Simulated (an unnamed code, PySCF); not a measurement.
This singlet lies 0.42 eV below the relaxed triplet at the level PBE-D3(BJ)/def2-TZVP // PBE-D3(BJ)/def2-SVP (PySCF).

These are PBE-D3(BJ)/def2-SVP (unnamed code) values and carry that method's errors. No frequencies were computed at this level.

Unnamed-code input:
```yaml
crystal:
  periodic: [false, false, false]
  atoms:
    - { symbol: Ni, position_ang: [0.0, 0.0, 0.0] }
    - { symbol: C, position_ang: [2.105622, 0.178316, -1.390857] }
    - { symbol: N, position_ang: [1.904646, -0.361614, -0.209907] }
    - { symbol: N, position_ang: [0.88395, 0.597644, -1.632161] }
    - { symbol: H, position_ang: [3.007211, 0.254723, -1.986368] }
    - { symbol: H, position_ang: [2.550373, -0.824231, 0.400692] }
    - { symbol: H, position_ang: [0.519786, 1.084113, -2.428741] }
    - { symbol: C, position_ang: [-2.105655, -0.178177, 1.390825] }
    - { symbol: N, position_ang: [-1.607903, -0.990495, 0.485871] }
    - { symbol: N, position_ang: [-1.180694, 0.75445, 1.356195] }
    - { symbol: H, position_ang: [-3.007278, -0.254433, 1.986303] }
    - { symbol: H, position_ang: [-1.960036, -1.865631, 0.148309] }
    - { symbol: H, position_ang: [-1.110131, 1.605765, 1.879732] }
basis:
  gaussian: { orbitals: def2-svp }
hamiltonian:
  xc: pbe
  dispersion: d3bj
relax:
  max_steps: 150
```

Output:

```
Functional definition: PBE
1744 factors; their error is unknown
mean field evaluation 1: about -49125.4326 eV, gradient 9.7e1 eV
mean field evaluation 2: about -49018.6978 eV, gradient 2.2e2 eV
mean field evaluation 4: about -49143.9353 eV, gradient 3.1e1 eV
mean field evaluation 8: about -49145.3995 eV, gradient 9.5e0 eV
mean field evaluation 16: about -49145.5069 eV, gradient 3.7e-4 eV
mean field evaluation 32: about -49145.5175 eV, gradient 5.8e-1 eV
mean field evaluation 64: about -49144.6592 eV, gradient 9.3e-2 eV
mean field evaluation 96: about -49144.9266 eV, gradient 1.6e1 eV
mean field evaluation 128: about -49145.5227 eV, gradient 1.2e-1 eV
mean field -49145.50686906 eV, -1806.0640654168 hartree, gradient 3.3e-5 eV, S^2 0.000000; 9 other end points of the search recorded, 0 dependent functions left out
reference -49145.50692571 eV, -1806.0640674986 hartree; 37, 37 occupied and 108, 108 virtual orbitals, 1744 factors
relax step   1: F+E_penalty+E_count = -49145.79832357 eV  Δ(F+E_penalty+E_count) = +0.000e0 eV  max|allowed force component| = 2.724e0 eV/Å  Δτ_max = 0.0000 Å  (540 SCF iters, accepted)
these checks for a lower state are left out or cut short: starts, cluster_reference, orbital_swaps, neighbouring_geometries, increment
1744 factors; their error is unknown
mean field -49146.99041355 eV, -1806.1185846715 hartree, gradient 3.0e-5 eV, S^2 0.000000; 2 other end points of the search recorded, 0 dependent functions left out
reference -49146.99047111 eV, -1806.1185867868 hartree; 37, 37 occupied and 108, 108 virtual orbitals, 1744 factors
relax step   2: F+E_penalty+E_count = -49147.27947848 eV  Δ(F+E_penalty+E_count) = -1.481e0 eV  max|allowed force component| = 1.478e0 eV/Å  Δτ_max = 0.1956 Å  (129 SCF iters, accepted)
these checks for a lower state are left out or cut short: starts, cluster_reference, orbital_swaps, neighbouring_geometries, increment
1744 factors; their error is unknown
mean field evaluation 160: about -49146.3499 eV, gradient 1.9e1 eV
mean field -49147.72861629 eV, -1806.1457131217 hartree, gradient 1.1e-5 eV, S^2 0.000000; 0 other end points of the search recorded, 0 dependent functions left out
reference -49147.72867414 eV, -1806.1457152478 hartree; 37, 37 occupied and 108, 108 virtual orbitals, 1744 factors
relax step   3: F+E_penalty+E_count = -49148.01670871 eV  Δ(F+E_penalty+E_count) = -7.372e-1 eV  max|allowed force component| = 1.362e0 eV/Å  Δτ_max = 0.1996 Å  (42 SCF iters, accepted)
these checks for a lower state are left out or cut short: starts, cluster_reference, orbital_swaps, neighbouring_geometries, increment
1744 factors; their error is unknown
mean field -49148.15226611 eV, -1806.1612819654 hartree, gradient 2.5e-5 eV, S^2 0.000000; 0 other end points of the search recorded, 0 dependent functions left out
reference -49148.15232439 eV, -1806.1612841070 hartree; 37, 37 occupied and 108, 108 virtual orbitals, 1744 factors
relax step   4: F+E_penalty+E_count = -49148.44166149 eV  Δ(F+E_penalty+E_count) = -4.250e-1 eV  max|allowed force component| = 1.015e0 eV/Å  Δτ_max = 0.1963 Å  (41 SCF iters, accepted)
these checks for a lower state are left out or cut short: starts, cluster_reference, orbital_swaps, neighbouring_geometries, increment
1744 factors; their error is unknown
mean field -49148.44343100 eV, -1806.1719820778 hartree, gradient 9.0e-6 eV, S^2 0.000000; 0 other end points of the search recorded, 0 dependent functions left out
reference -49148.44348975 eV, -1806.1719842369 hartree; 37, 37 occupied and 108, 108 virtual orbitals, 1744 factors
relax step   5: F+E_penalty+E_count = -49148.73456741 eV  Δ(F+E_penalty+E_count) = -2.929e-1 eV  max|allowed force component| = 5.432e-1 eV/Å  Δτ_max = 0.1959 Å  (42 SCF iters, accepted)
these checks for a lower state are left out or cut short: starts, cluster_reference, orbital_swaps, neighbouring_geometries, increment
1744 factors; their error is unknown
mean field evaluation 192: about -49148.6189 eV, gradient 9.6e-6 eV
mean field -49148.61887052 eV, -1806.1784293613 hartree, gradient 9.6e-6 eV, S^2 0.000000; 0 other end points of the search recorded, 0 dependent functions left out
reference -49148.61892892 eV, -1806.1784315073 hartree; 37, 37 occupied and 108, 108 virtual orbitals, 1744 factors
relax step   6: F+E_penalty+E_count = -49148.91075013 eV  Δ(F+E_penalty+E_count) = -1.762e-1 eV  max|allowed force component| = 5.015e-1 eV/Å  Δτ_max = 0.2000 Å  (34 SCF iters, accepted)
these checks for a lower state are left out or cut short: starts, cluster_reference, orbital_swaps, neighbouring_geometries, increment
1744 factors; their error is unknown
mean field -49148.72636738 eV, -1806.1823797980 hartree, gradient 1.1e-5 eV, S^2 0.000000; 0 other end points of the search recorded, 0 dependent functions left out
reference -49148.72642511 eV, -1806.1823819196 hartree; 37, 37 occupied and 108, 108 virtual orbitals, 1744 factors
relax step   7: F+E_penalty+E_count = -49149.01838881 eV  Δ(F+E_penalty+E_count) = -1.076e-1 eV  max|allowed force component| = 2.404e-1 eV/Å  Δτ_max = 0.2000 Å  (34 SCF iters, accepted)
these checks for a lower state are left out or cut short: starts, cluster_reference, orbital_swaps, neighbouring_geometries, increment
1744 factors; their error is unknown
mean field -49148.78908905 eV, -1806.1846847767 hartree, gradient 2.1e-5 eV, S^2 0.000000; 0 other end points of the search recorded, 0 dependent functions left out
reference -49148.78914640 eV, -1806.1846868845 hartree; 37, 37 occupied and 108, 108 virtual orbitals, 1744 factors
relax step   8: F+E_penalty+E_count = -49149.08156019 eV  Δ(F+E_penalty+E_count) = -6.317e-2 eV  max|allowed force component| = 7.719e-2 eV/Å  Δτ_max = 0.2000 Å  (33 SCF iters, accepted)
these checks for a lower state are left out or cut short: starts, cluster_reference, orbital_swaps, neighbouring_geometries, increment
1744 factors; their error is unknown
mean field -49148.79781353 eV, -1806.1850053956 hartree, gradient 1.1e-5 eV, S^2 0.000000; 0 other end points of the search recorded, 0 dependent functions left out
reference -49148.79787090 eV, -1806.1850075039 hartree; 37, 37 occupied and 108, 108 virtual orbitals, 1744 factors
relax step   9: F+E_penalty+E_count = -49149.09039081 eV  Δ(F+E_penalty+E_count) = -8.831e-3 eV  max|allowed force component| = 6.721e-2 eV/Å  Δτ_max = 0.0610 Å  (35 SCF iters, accepted)
these checks for a lower state are left out or cut short: starts, cluster_reference, orbital_swaps, neighbouring_geometries, increment
1744 factors; their error is unknown
mean field evaluation 224: about -49148.8208 eV, gradient 2.7e-5 eV
mean field -49148.82076876 eV, -1806.1858489846 hartree, gradient 2.7e-5 eV, S^2 0.000000; 0 other end points of the search recorded, 0 dependent functions left out
reference -49148.82082627 eV, -1806.1858510982 hartree; 37, 37 occupied and 108, 108 virtual orbitals, 1744 factors
relax step  10: F+E_penalty+E_count = -49149.11352096 eV  Δ(F+E_penalty+E_count) = -2.313e-2 eV  max|allowed force component| = 3.223e-1 eV/Å  Δτ_max = 0.2000 Å  (41 SCF iters, accepted)
these checks for a lower state are left out or cut short: starts, cluster_reference, orbital_swaps, neighbouring_geometries, increment
1744 factors; their error is unknown
mean field -49148.85306794 eV, -1806.1870359577 hartree, gradient 2.4e-5 eV, S^2 0.000000; 0 other end points of the search recorded, 0 dependent functions left out
reference -49148.85312563 eV, -1806.1870380778 hartree; 37, 37 occupied and 108, 108 virtual orbitals, 1744 factors
relax step  11: F+E_penalty+E_count = -49149.14489199 eV  Δ(F+E_penalty+E_count) = -3.137e-2 eV  max|allowed force component| = 1.690e-1 eV/Å  Δτ_max = 0.2000 Å  (40 SCF iters, accepted)
these checks for a lower state are left out or cut short: starts, cluster_reference, orbital_swaps, neighbouring_geometries, increment
1744 factors; their error is unknown
mean field -49148.86271705 eV, -1806.1873905557 hartree, gradient 1.2e-5 eV, S^2 0.000000; 0 other end points of the search recorded, 0 dependent functions left out
reference -49148.86277496 eV, -1806.1873926840 hartree; 37, 37 occupied and 108, 108 virtual orbitals, 1744 factors
relax step  12: F+E_penalty+E_count = -49149.15551347 eV  Δ(F+E_penalty+E_count) = -1.062e-2 eV  max|allowed force component| = 1.069e-1 eV/Å  Δτ_max = 0.0718 Å  (35 SCF iters, accepted)
these checks for a lower state are left out or cut short: starts, cluster_reference, orbital_swaps, neighbouring_geometries, increment
1744 factors; their error is unknown
mean field -49148.86386597 eV, -1806.1874327779 hartree, gradient 1.0e-5 eV, S^2 0.000000; 0 other end points of the search recorded, 0 dependent functions left out
reference -49148.86392395 eV, -1806.1874349087 hartree; 37, 37 occupied and 108, 108 virtual orbitals, 1744 factors
relax step  13: F+E_penalty+E_count = -49149.15676552 eV  Δ(F+E_penalty+E_count) = -1.252e-3 eV  max|allowed force component| = 1.369e-1 eV/Å  Δτ_max = 0.0503 Å  (35 SCF iters, accepted)
these checks for a lower state are left out or cut short: starts, cluster_reference, orbital_swaps, neighbouring_geometries, increment
1744 factors; their error is unknown
mean field -49148.86507225 eV, -1806.1874771079 hartree, gradient 7.8e-6 eV, S^2 0.000000; 0 other end points of the search recorded, 0 dependent functions left out
reference -49148.86513029 eV, -1806.1874792407 hartree; 37, 37 occupied and 108, 108 virtual orbitals, 1744 factors
relax step  14: F+E_penalty+E_count = -49149.15798988 eV  Δ(F+E_penalty+E_count) = -1.224e-3 eV  max|allowed force component| = 1.734e-2 eV/Å  Δτ_max = 0.0205 Å  (37 SCF iters, accepted)
these checks for a lower state are left out or cut short: starts, cluster_reference, orbital_swaps, neighbouring_geometries, increment
1744 factors; their error is unknown
mean field evaluation 256: about -49148.8648 eV, gradient 4.4e-1 eV
mean field -49148.86510615 eV, -1806.1874783539 hartree, gradient 8.5e-6 eV, S^2 0.000000; 0 other end points of the search recorded, 0 dependent functions left out
reference -49148.86516420 eV, -1806.1874804871 hartree; 37, 37 occupied and 108, 108 virtual orbitals, 1744 factors
relax step  15: F+E_penalty+E_count = -49149.15802567 eV  Δ(F+E_penalty+E_count) = -3.579e-5 eV  max|allowed force component| = 2.840e-3 eV/Å  Δτ_max = 0.0058 Å  (37 SCF iters, accepted)
1744 factors; their error is unknown
mean field evaluation 288: about -49148.8651 eV, gradient 3.1e-4 eV
mean field -49148.86510615 eV, -1806.1874783539 hartree, gradient 8.3e-6 eV, S^2 0.000000; 1 other end points of the search recorded, 0 dependent functions left out
reference -49148.86516420 eV, -1806.1874804871 hartree; 37, 37 occupied and 108, 108 virtual orbitals, 1744 factors
Total energy: -49149.15808371 eV, -1806.1982450806 hartree
Atom 0 at     0.060543    -0.276522     0.056469 Å, force    -0.000660     0.002840    -0.000599 eV/Å
Atom 1 at     1.898630     0.185990    -1.262861 Å, force     0.001844     0.000101    -0.001169 eV/Å
Atom 2 at     1.929501     0.162918     0.067808 Å, force    -0.000574    -0.001157     0.001861 eV/Å
Atom 3 at     0.811329    -0.443669    -1.702704 Å, force    -0.001401    -0.001735     0.000086 eV/Å
Atom 4 at     2.672606     0.657912    -1.913347 Å, force    -0.001724     0.000176     0.001004 eV/Å
Atom 5 at     2.576891     0.784410     0.556804 Å, force    -0.000590     0.000075    -0.001229 eV/Å
Atom 6 at     0.533437    -0.324212    -2.678922 Å, force     0.000675     0.000739     0.001142 eV/Å
Atom 7 at    -1.909462    -0.136403     1.252736 Å, force    -0.001446    -0.000638     0.000455 eV/Å
Atom 8 at    -1.819159    -0.667211     0.035218 Å, force     0.001092    -0.000793    -0.000755 eV/Å
Atom 9 at    -0.700869    -0.060418     1.805702 Å, force     0.001743    -0.000465     0.000254 eV/Å
Atom 10 at    -2.858358     0.190920     1.739904 Å, force     0.001416     0.000252    -0.000958 eV/Å
Atom 11 at    -2.619324    -0.591088    -0.596028 Å, force     0.000358     0.000695     0.000886 eV/Å
Atom 12 at    -0.575872     0.517802     2.639115 Å, force    -0.000733    -0.000091    -0.000978 eV/Å
Dipole moment:    -0.135696     0.618564    -0.126243 e Å
```

Cost: very roughly 2.4 core-minutes.
